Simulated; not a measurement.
Bk56+, 41 electrons, occupied as [Kr] 4d5.

Calculated with a radial shooting solver on a logarithmic mesh with Libxc functionals: scalar-relativistic Kohn-Sham, PBE, spin-unpolarised, spherical densities, point nucleus.

Energy parts (eV):
total: -807593.59
kinetic: 988561.65
electron-nucleus: -1938770.09
Hartree: 153317.84
exchange-correlation: -10702.99

Orbitals (lengths in bohr, moments of r in powers of bohr):
orbital  occ.  eigenvalue (eV)  <1/r>
1s          2        -135430.4  136.1
2s          2        -28315.96  32.10
2p          6        -23592.19  25.87
3s          2        -9451.360  11.88
3p          6        -8146.926  10.16
3d         10        -7143.345  9.361
4s          2        -4343.043  5.646
4p          6        -3870.461  4.999
4d          5        -3472.323  4.634

The highest occupied level is 4d at -3472.3 eV. Summed over all electrons, <r^2> = 1.596 bohr^2, which gives a Langevin (diamagnetic) susceptibility term of -1.26 x 10^-6 cm^3/mol. The density falls to 0.001 e/bohr^3 at r = 0.80 bohr.

Run time: the run behind this took 0.1 s (wall time) on one thread (processor not recorded).
